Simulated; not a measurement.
Initial-state core-level shifts of the uranium ion U+ when its valence configuration changes from [Rn] 5f3 7s2. Method: scalar-relativistic Kohn-Sham, PBE, spin-polarised, spherical densities, point nucleus; open shells are filled with parallel spins first (spin-orbit coupling, left out, can overturn this in heavy ions); computed with a radial shooting solver on a logarithmic mesh with Libxc functionals. Shifts are changes of the shell-averaged eigenvalues in eV (positive: less bound).

valence,2p,3d,4p,6s
5f3 7s1 7p1,-1.272,-1.276,-1.276,-1.240
5f3 7p2,-2.550,-2.547,-2.550,-2.534
5f3 6d1 7s1,+1.419,+1.387,+1.377,+1.492
5f2.5 6d0.5 7s2,-2.398,-2.569,-2.542,-1.532
5f3 6d2,+2.695,+2.644,+2.625,+2.813
5f1 7s2 7p2,-16.467,-17.209,-16.990,-12.025
5f2.5 6d2.5,+0.529,+0.313,+0.316,+1.435
5f2 7s2 7p1,-7.906,-8.242,-8.158,-5.976
5f3 6d0.5 7s1.5,+0.710,+0.694,+0.688,+0.741

Cost: 10 timed runs behind this took 0.28 to 0.3 s of wall time each (median 0.29 s), on one thread (processor not recorded).
